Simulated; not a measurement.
cis-Zr(py)2Cl4 (C10H10Cl4N2Zr). Charge 0, multiplicity 1. Geometry PBE-D4/def2-SVP, basis def2-TZVP.

```xyz
27

C    -0.2464    1.0534    1.4186
C    -0.9427    2.2220    1.7467
C    -0.3608    3.4619    1.4498
C     0.8946    3.4824    0.8267
C     1.5164    2.2677    0.5177
C    -0.6149   -0.6844   -1.5504
C    -1.8451   -1.0167   -2.1287
C    -2.4327   -2.2479   -1.8077
C    -1.7670   -3.0964   -0.9123
C    -0.5470   -2.6815   -0.3671
Cl    2.9536   -3.1030   -0.4644
Cl    4.1017    0.0218    1.3523
Cl    1.1268   -1.7679    2.3071
Cl    2.5072    0.1985   -1.8400
N     0.9582    1.0714    0.8085
N     0.0232   -1.4964   -0.6801
Zr    2.2207   -0.9664    0.2819
H    -0.6423    0.0575    1.6691
H    -1.9235    2.1506    2.2381
H    -0.8768    4.4002    1.7044
H     1.3966    4.4276    0.5762
H     2.4933    2.2350    0.0129
H    -0.0941    0.2521   -1.8018
H    -2.3235   -0.3169   -2.8285
H    -3.3948   -2.5445   -2.2526
H    -2.1822   -4.0743   -0.6303
H     0.0014   -3.3057    0.3539
```

| run | HOMO (eV) | LUMO (eV) |
| --- | --- | --- |
| A | -8.01 | -2.36 |
| B | -7.02 | -3.08 |
| C | -10.73 | -0.32 |
| D | -6.67 | -3.16 |

In the def2 sets Zr takes a core potential; there is no spin–orbit coupling. LC-ωPBE has ω = 0.4 bohr⁻¹. Single mean-field runs in def2-TZVP are fitted with def2-universal-jkfit. No other spin state of charge 0 was run.

Problem. The runs used LC-ωPBE, PBE, PBE0, r2SCAN. Estimate which is which.

Solution. A PBE0 (25 % exact exchange); B r2SCAN (0 % exact exchange); C LC-ωPBE (range-separated); D PBE (0 % exact exchange). Exact exchange lowers occupied and raises empty levels; among semilocal functionals meta-GGAs tend to open the gap a little, and such runs are hard to tell apart. The gap grows from 3.51 eV (PBE) to 10.41 eV (LC-ωPBE). The restricted singlet is unstable towards broken spin symmetry in Hartree–Fock (as tested in another run); at PBE0-D4/def2-TZVP, r2SCAN-D4/def2-TZVP, LC-ωPBE/def2-TZVP, PBE-D4/def2-TZVP this wasn't settled.

Wall-clock times with 27 atoms in the input: PBE0-D4/def2-TZVP single point, 4.5 s; LC-wPBE/def2-TZVP single point, 4.6 s; PBE-D4/def2-TZVP single point, 5 s; r2SCAN-D4/def2-TZVP single point, 5.5 s. They ran on one NVIDIA H100 GPU, with 2 threads of AMD EPYC 7R13. Launch command: `dft run in.yaml --threads 2 --pin off --events-out ev --progress --plain --max-ram 22528MiB --backend cuda --devices 0, --max-vram 18GiB`. Each time covers all that its run computed. The hosts and some GPUs were shared, so the times are rough. The program was a development build.
